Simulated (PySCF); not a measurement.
PySCF input for Si(Cl)2 cation (Cl2Si), SMILES Cl[Si]Cl (connectivity only; charge and spin as stated), charge +1, multiplicity 2, PBE/def2-TZVPD. Coordinates come from a r2SCAN-D4/def2-TZVP optimisation. The spin state was assumed, not searched. The isomer is the one that the SMILES or the coordinates give; other isomers of the formula were not compared.

```python
import numpy as np
from pyscf import gto, scf, dft, lo
from pyscf.data import radii
from pyscf.prop.polarizability import uks as pol

mol = gto.M(
    atom='''
    Si    0.00000000    0.00000000    0.66893007
    Cl    0.00000000    1.72364079   -0.27544179
    Cl    0.00000000   -1.72364079   -0.27544179
    ''',
    basis='def2-TZVPD',
    charge=1,
    spin=1,
    max_memory=1600,
    verbose=4,
)
mf = dft.UKS(mol, xc='pbe').density_fit(auxbasis='def2-universal-jkfit')
mf.grids.level = 3
mf.conv_tol = 1e-10
mf.max_cycle = 100
mf.kernel()
fine, coarse = mf.grids, dft.Grids(mol).set(level=1).build(with_non0tab=True)
for _ in range(3):  # follow internal instabilities
    mf.grids = coarse
    mo, _, stable, _ = mf.stability(return_status=True, nroots=4)
    mf.grids = fine
    if stable:
        break
    mf.kernel(mf.make_rdm1(mo, mf.mo_occ))
mf.analyze()

# [left out here: the lines that compute and print the populations, bond orders and multipoles]
```

Program output:

```
PySCF version 2.14.0

[INPUT] verbose = 4
[INPUT] num. atoms = 3
[INPUT] num. electrons = 47
[INPUT] charge = 1
[INPUT] spin (= nelec alpha-beta = 2S) = 1
[INPUT] symmetry False subgroup None
[INPUT] Mole.unit = angstrom
[INPUT] Symbol           X                Y                Z      unit          X                Y                Z       unit  Magmom
[INPUT]  1 Si     0.000000000000   0.000000000000   0.668930070000 AA    0.000000000000   0.000000000000   1.264094628786 Bohr   0.0
[INPUT]  2 Cl     0.000000000000   1.723640790000  -0.275441790000 AA    0.000000000000   3.257209030229  -0.520509546360 Bohr   0.0
[INPUT]  3 Cl     0.000000000000  -1.723640790000  -0.275441790000 AA    0.000000000000  -3.257209030229  -0.520509546360 Bohr   0.0

nuclear repulsion = 172.524856286142
number of shells = 47
number of NR pGTOs = 213
number of NR cGTOs = 135
basis = def2-TZVPD
ecp = {}


[settings echo left out]
init E= -1209.78023528367
  alpha nocc = 24  HOMO = -0.224256391757713  LUMO = -0.119145984017663
  beta  nocc = 23  HOMO = -0.351268097468035  LUMO = -0.224256391757709

WARN: HOMO -0.224256391757713 >= LUMO -0.224256391757709

cycle= 1 E= -1209.0796955976  delta_E= 0.701  |g|= 0.285  |ddm|=  1.2
  alpha nocc = 24  HOMO = -0.515001742405084  LUMO = -0.392178353548921
  beta  nocc = 23  HOMO = -0.523228642058474  LUMO = -0.47990711980151
  HOMO = -0.515001742405  LUMO = -0.479907119802  gap/eV = 0.95497
cycle= 2 E= -1208.83617072325  delta_E= 0.244  |g|= 0.709  |ddm|=    1
  alpha nocc = 24  HOMO = -0.496071197547607  LUMO = -0.354645016932366
  beta  nocc = 23  HOMO = -0.550180231515445  LUMO = -0.447332748087486
  HOMO = -0.496071197548  LUMO = -0.447332748087  gap/eV = 1.32624
cycle= 3 E= -1209.13220959209  delta_E= -0.296  |g|= 0.0658  |ddm|= 0.659
  alpha nocc = 24  HOMO = -0.488082485473093  LUMO = -0.346279816451908
  beta  nocc = 23  HOMO = -0.539682753684324  LUMO = -0.436004186631958
  HOMO = -0.488082485473  LUMO = -0.436004186632  gap/eV = 1.41712
cycle= 4 E= -1209.13334873977  delta_E= -0.00114  |g|= 0.0139  |ddm|= 0.0539
  alpha nocc = 24  HOMO = -0.487308210944569  LUMO = -0.344767185495574
  beta  nocc = 23  HOMO = -0.539103931281144  LUMO = -0.432948711767189
  HOMO = -0.487308210945  LUMO = -0.432948711767  gap/eV = 1.47920
cycle= 5 E= -1209.13344907741  delta_E= -0.0001  |g|= 0.00376  |ddm|= 0.0143
  alpha nocc = 24  HOMO = -0.48779967858831  LUMO = -0.345128184707175
  beta  nocc = 23  HOMO = -0.539497760602605  LUMO = -0.433102586362892
  HOMO = -0.487799678588  LUMO = -0.433102586363  gap/eV = 1.48838
cycle= 6 E= -1209.13345640634  delta_E= -7.33e-06  |g|= 0.00122  |ddm|= 0.00333
  alpha nocc = 24  HOMO = -0.487805176765523  LUMO = -0.345151516737669
  beta  nocc = 23  HOMO = -0.539456735899599  LUMO = -0.432939863375921
  HOMO = -0.487805176766  LUMO = -0.432939863376  gap/eV = 1.49296
cycle= 7 E= -1209.13345714506  delta_E= -7.39e-07  |g|= 0.000163  |ddm|= 0.00107
  alpha nocc = 24  HOMO = -0.487806187833176  LUMO = -0.345133419099547
  beta  nocc = 23  HOMO = -0.539422544314943  LUMO = -0.432914209548599
  HOMO = -0.487806187833  LUMO = -0.432914209549  gap/eV = 1.49369
cycle= 8 E= -1209.13345715562  delta_E= -1.06e-08  |g|= 0.00012  |ddm|= 0.000263
  alpha nocc = 24  HOMO = -0.487815018907167  LUMO = -0.345147891032695
  beta  nocc = 23  HOMO = -0.539437645652224  LUMO = -0.432918549066297
  HOMO = -0.487815018907  LUMO = -0.432918549066  gap/eV = 1.49381
cycle= 9 E= -1209.13345716354  delta_E= -7.92e-09  |g|= 1.15e-05  |ddm|= 9.2e-05
  alpha nocc = 24  HOMO = -0.487813981588445  LUMO = -0.345150206088736
  beta  nocc = 23  HOMO = -0.539437695814898  LUMO = -0.43291798590802
  HOMO = -0.487813981588  LUMO = -0.432917985908  gap/eV = 1.49380
cycle= 10 E= -1209.13345716363  delta_E= -9.44e-11  |g|= 2.84e-06  |ddm|= 1.46e-05
  alpha nocc = 24  HOMO = -0.487814646040807  LUMO = -0.345151265133879
  beta  nocc = 23  HOMO = -0.539437693567271  LUMO = -0.432919043375545
  HOMO = -0.487814646041  LUMO = -0.432919043376  gap/eV = 1.49379
Extra cycle  E= -1209.13345716363  delta_E= 3.41e-12  |g|= 4.27e-06  |ddm|= 7.27e-06
converged SCF energy = -1209.13345716363  <S^2> = 0.75345468  2S+1 = 2.0034517
tot grids = 19048
uhf_internal: lowest eigs of H = [0.57491746 0.5904566  0.62413738 0.64048846]
<class 'pyscf.df.df_jk.DFUKS'> wavefunction is stable in the internal stability analysis
**** SCF Summaries ****
Total Energy =                       -1209.133457163629146
Nuclear Repulsion Energy =             172.524856286141869
One-electron Energy =                -2003.465516949785524
Two-electron Energy =                  621.807203500014452
Two-electron Coulomb Energy =          698.444199248735117
DFT Exchange-Correlation Energy =      -76.636995748720636
HOMO-LUMO gap [eV] =                     1.493785434924981
**** MO energy ****
                             alpha | beta                alpha | beta
MO #1   energy= -100.932174794444  | -100.930923139796  occ= 1 | 1
[...]
spin_pop of  2 Cl 5pz       0.00002
spin_pop of  2 Cl 6px      -0.00001
spin_pop of  2 Cl 6py       0.00001
spin_pop of  2 Cl 6pz       0.00000
spin_pop of  2 Cl 7px       0.00000
spin_pop of  2 Cl 7py       0.00002
spin_pop of  2 Cl 7pz       0.00001
spin_pop of  2 Cl 3dxy     -0.00008
spin_pop of  2 Cl 3dyz     -0.00058
spin_pop of  2 Cl 3dz^2    -0.00001
spin_pop of  2 Cl 3dxz      0.00006
spin_pop of  2 Cl 3dx2-y2    0.00014
spin_pop of  2 Cl 4dxy     -0.00005
spin_pop of  2 Cl 4dyz      0.00023
spin_pop of  2 Cl 4dz^2     0.00012
spin_pop of  2 Cl 4dxz     -0.00001
spin_pop of  2 Cl 4dx2-y2   -0.00003
spin_pop of  2 Cl 5dxy      0.00001
spin_pop of  2 Cl 5dyz      0.00002
spin_pop of  2 Cl 5dz^2     0.00004
spin_pop of  2 Cl 5dxz     -0.00001
spin_pop of  2 Cl 5dx2-y2    0.00004
spin_pop of  2 Cl 4f-3      0.00005
spin_pop of  2 Cl 4f-2      0.00004
spin_pop of  2 Cl 4f-1      0.00005
spin_pop of  2 Cl 4f+0      0.00004
spin_pop of  2 Cl 4f+1      0.00000
spin_pop of  2 Cl 4f+2      0.00014
spin_pop of  2 Cl 4f+3      0.00001
 ** Mulliken Spin Density (per atom)  **
spin density of  0 Si =      0.71050
spin density of  1 Cl =      0.14475
spin density of  2 Cl =      0.14475
 ** Mulliken pop alpha/beta on meta-lowdin orthogonal AOs **
 ** Mulliken pop       alpha | beta **
pop of  0 Si 1s        0.99999 | 0.99999
pop of  0 Si 2s        0.99979 | 0.99978
pop of  0 Si 3s        0.83106 | 0.46387
pop of  0 Si 4s        0.00693 | 0.00539
pop of  0 Si 5s        0.00086 | 0.00059
pop of  0 Si 6s        0.00065 | 0.00042
pop of  0 Si 2px       0.99988 | 0.99990
pop of  0 Si 2py       0.99990 | 0.99990
pop of  0 Si 2pz       0.99991 | 0.99990
pop of  0 Si 3px       0.21613 | 0.18777
pop of  0 Si 3py       0.29508 | 0.29658
pop of  0 Si 3pz       0.48787 | 0.18124
pop of  0 Si 4px       0.00470 | 0.00407
pop of  0 Si 4py       0.00918 | 0.00919
pop of  0 Si 4pz       0.00752 | 0.00401
pop of  0 Si 5px       0.00014 | 0.00011
pop of  0 Si 5py       0.00112 | 0.00113
pop of  0 Si 5pz       0.00032 | 0.00016
pop of  0 Si 6px       0.00001 | 0.00001
pop of  0 Si 6py       0.00003 | 0.00004
pop of  0 Si 6pz       0.00004 | 0.00001
pop of  0 Si 3dxy      0.00757 | 0.00721
pop of  0 Si 3dyz      0.00621 | 0.00646
pop of  0 Si 3dz^2     0.00552 | 0.00630
pop of  0 Si 3dxz      0.00211 | 0.00367
pop of  0 Si 3dx2-y2    0.00764 | 0.00282
pop of  0 Si 4dxy      0.00183 | 0.00176
pop of  0 Si 4dyz      0.00145 | 0.00140
pop of  0 Si 4dz^2     0.00124 | 0.00094
pop of  0 Si 4dxz      0.00017 | 0.00024
pop of  0 Si 4dx2-y2    0.00117 | 0.00077
pop of  0 Si 5dxy      0.00016 | 0.00016
pop of  0 Si 5dyz      0.00081 | 0.00084
pop of  0 Si 5dz^2     0.00020 | 0.00014
pop of  0 Si 5dxz      0.00006 | 0.00007
pop of  0 Si 5dx2-y2    0.00062 | 0.00025
pop of  0 Si 4f-3      0.00064 | 0.00071
pop of  0 Si 4f-2      0.00024 | 0.00030
pop of  0 Si 4f-1      0.00062 | 0.00089
pop of  0 Si 4f+0      0.00029 | 0.00024
pop of  0 Si 4f+1      0.00000 | 0.00000
pop of  0 Si 4f+2      0.00106 | 0.00089
pop of  0 Si 4f+3      0.00084 | 0.00095
pop of  1 Cl 1s        0.99999 | 0.99999
pop of  1 Cl 2s        0.99981 | 0.99981
pop of  1 Cl 3s        0.92370 | 0.92387
pop of  1 Cl 4s        0.00128 | 0.00117
pop of  1 Cl 5s        0.00063 | 0.00036
pop of  1 Cl 6s        0.00024 | 0.00010
pop of  1 Cl 2px       0.99994 | 0.99995
pop of  1 Cl 2py       0.99994 | 0.99994
pop of  1 Cl 2pz       0.99995 | 0.99994
pop of  1 Cl 3px       0.87573 | 0.88984
pop of  1 Cl 3py       0.79558 | 0.76436
pop of  1 Cl 3pz       0.92233 | 0.79722
pop of  1 Cl 4px       0.00200 | 0.00166
pop of  1 Cl 4py       0.00340 | 0.00277
pop of  1 Cl 4pz       0.00292 | 0.00217
pop of  1 Cl 5px       0.00026 | 0.00026
pop of  1 Cl 5py       0.00042 | 0.00022
pop of  1 Cl 5pz       0.00036 | 0.00034
pop of  1 Cl 6px       0.00012 | 0.00013
pop of  1 Cl 6py       0.00012 | 0.00012
pop of  1 Cl 6pz       0.00016 | 0.00016
pop of  1 Cl 7px       0.00003 | 0.00003
pop of  1 Cl 7py       0.00014 | 0.00013
pop of  1 Cl 7pz       0.00007 | 0.00006
pop of  1 Cl 3dxy      0.00315 | 0.00323
pop of  1 Cl 3dyz      0.00529 | 0.00587
pop of  1 Cl 3dz^2     0.00224 | 0.00225
pop of  1 Cl 3dxz      0.00100 | 0.00094
pop of  1 Cl 3dx2-y2    0.00455 | 0.00441
pop of  1 Cl 4dxy      0.00026 | 0.00031
pop of  1 Cl 4dyz      0.00057 | 0.00034
pop of  1 Cl 4dz^2     0.00046 | 0.00033
pop of  1 Cl 4dxz      0.00016 | 0.00018
pop of  1 Cl 4dx2-y2    0.00040 | 0.00043
pop of  1 Cl 5dxy      0.00003 | 0.00002
pop of  1 Cl 5dyz      0.00020 | 0.00017
pop of  1 Cl 5dz^2     0.00012 | 0.00008
pop of  1 Cl 5dxz      0.00005 | 0.00005
pop of  1 Cl 5dx2-y2    0.00011 | 0.00007
pop of  1 Cl 4f-3      0.00024 | 0.00019
pop of  1 Cl 4f-2      0.00018 | 0.00014
pop of  1 Cl 4f-1      0.00030 | 0.00025
pop of  1 Cl 4f+0      0.00018 | 0.00013
pop of  1 Cl 4f+1      0.00000 | 0.00000
pop of  1 Cl 4f+2      0.00044 | 0.00030
pop of  1 Cl 4f+3      0.00017 | 0.00016
pop of  2 Cl 1s        0.99999 | 0.99999
pop of  2 Cl 2s        0.99981 | 0.99981
pop of  2 Cl 3s        0.92370 | 0.92387
pop of  2 Cl 4s        0.00128 | 0.00117
pop of  2 Cl 5s        0.00063 | 0.00036
pop of  2 Cl 6s        0.00024 | 0.00010
pop of  2 Cl 2px       0.99994 | 0.99995
pop of  2 Cl 2py       0.99994 | 0.99994
pop of  2 Cl 2pz       0.99995 | 0.99994
pop of  2 Cl 3px       0.87573 | 0.88984
pop of  2 Cl 3py       0.79558 | 0.76436
pop of  2 Cl 3pz       0.92233 | 0.79722
pop of  2 Cl 4px       0.00200 | 0.00166
pop of  2 Cl 4py       0.00340 | 0.00277
pop of  2 Cl 4pz       0.00292 | 0.00217
pop of  2 Cl 5px       0.00026 | 0.00026
pop of  2 Cl 5py       0.00042 | 0.00022
pop of  2 Cl 5pz       0.00036 | 0.00034
pop of  2 Cl 6px       0.00012 | 0.00013
pop of  2 Cl 6py       0.00012 | 0.00012
pop of  2 Cl 6pz       0.00016 | 0.00016
pop of  2 Cl 7px       0.00003 | 0.00003
pop of  2 Cl 7py       0.00014 | 0.00013
pop of  2 Cl 7pz       0.00007 | 0.00006
pop of  2 Cl 3dxy      0.00315 | 0.00323
pop of  2 Cl 3dyz      0.00529 | 0.00587
pop of  2 Cl 3dz^2     0.00224 | 0.00225
pop of  2 Cl 3dxz      0.00100 | 0.00094
pop of  2 Cl 3dx2-y2    0.00455 | 0.00441
pop of  2 Cl 4dxy      0.00026 | 0.00031
pop of  2 Cl 4dyz      0.00057 | 0.00034
pop of  2 Cl 4dz^2     0.00046 | 0.00033
pop of  2 Cl 4dxz      0.00016 | 0.00018
pop of  2 Cl 4dx2-y2    0.00040 | 0.00043
pop of  2 Cl 5dxy      0.00003 | 0.00002
pop of  2 Cl 5dyz      0.00020 | 0.00017
pop of  2 Cl 5dz^2     0.00012 | 0.00008
pop of  2 Cl 5dxz      0.00005 | 0.00005
pop of  2 Cl 5dx2-y2    0.00011 | 0.00007
pop of  2 Cl 4f-3      0.00024 | 0.00019
pop of  2 Cl 4f-2      0.00018 | 0.00014
pop of  2 Cl 4f-1      0.00030 | 0.00025
pop of  2 Cl 4f+0      0.00018 | 0.00013
pop of  2 Cl 4f+1      0.00000 | 0.00000
pop of  2 Cl 4f+2      0.00044 | 0.00030
pop of  2 Cl 4f+3      0.00017 | 0.00016
In total            24.00000 | 23.00000
 [note: PySCF takes these on meta-Lowdin orbitals]
 ** Mulliken atomic charges   ( Nelec_alpha | Nelec_beta ) **
charge of  0Si =      0.90734  (     6.90158      6.19108 )
charge of  1Cl =      0.04633  (     8.54921      8.40446 )
charge of  2Cl =      0.04633  (     8.54921      8.40446 )

WARN: System has nonzero charge 1; the dipole moment is origin-dependent.
Location of origin: [0. 0. 0.]

Dipole moment(X, Y, Z, Debye):  0.00000, -0.00000,  1.56038
Mulliken charges [0.7716 0.1142 0.1142] spin [0.6723 0.1638 0.1638]
lowdin charges [0.106 0.447 0.447] spin [0.6168 0.1916 0.1916]
meta_lowdin charges [0.9073 0.0463 0.0463] spin [0.7105 0.1447 0.1447]
bond order Si1-Cl2: Mayer 1.535, Wiberg (Lowdin) 2.571
bond order Si1-Cl3: Mayer 1.535, Wiberg (Lowdin) 2.571
bond order Cl2-Cl3: Mayer 0.087, Wiberg (Lowdin) 0.385
dipole / D [ 0.     -0.      1.5604] traceless quadrupole (Buckingham) / D A [[-4.7114  0.     -0.    ]
 [ 0.      7.0879  0.    ]
 [-0.      0.     -2.3765]]
ESP charges [0.6058 0.1971 0.1971]
Isotropic polarizability 47.4778817841
Polarizability anisotropy 28.649341196
```

Self-consistency was reached.
